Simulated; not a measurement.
Reactions of C$_{3}$H$_{4}$FNO (`C=C(F)C(=N)O`).

Isolated molecules relaxed with PBE0-D4/def2-TZVP; ΔE leaves out vibrations. CBS: MP2 limit from def2 TZ/QZ plus the TZ coupled-cluster correction, frozen cores. This one scheme is used for every species. DFT in def2-TZVPP. def2 core potentials past Kr. For In outer-core shells are correlated without core-valence functions, which leaves a few kJ/mol of doubt a bond. One conformer a species, not always the lowest.

| reaction | PBE-D4 (kJ/mol) | HF/CBS(def2) (kJ/mol) | ωB97M-V (kJ/mol) | ωB97X-V (kJ/mol) | CCSD(T)/CBS(def2) (kJ/mol) |
| --- | --- | --- | --- | --- | --- |
| `C=C(F)C(=N)O` + `[OH][InH2]` → `N=C(O)[O][InH2]` + `C=CF` | -7 | -38 | -14 | -17 | -11 |
| `C=C(F)C(=N)O` + HCl → `N=C(O)Cl` + `C=CF` | 23 | 28 | 28 | 28 | 32 |
| `C=C(F)C(=N)O` + `O[SiH3]` → `C=C(F)O[SiH3]` + `N=CO` | 15 | 4 | 14 | 12 | 22 |
| `C=C(F)C(=N)O` + CH₃SH → `C=C(F)SC` + `N=CO` | 2 | 13 | 7 | 7 | 7 |

Largest T1 diagnostic: 0.017, for `[OH][InH2]`.

Wall times of runs on species here: PBE0-D4/def2-TZVP vibrational analysis (9 runs), 1.5 s to 1.8 min each. They ran on 2 to 4 threads of various AMD EPYC, Arm Neoverse and Intel Xeon processors (where recorded), plus one NVIDIA H100 GPU for one of the runs. Some shared hosts and GPUs; development build.
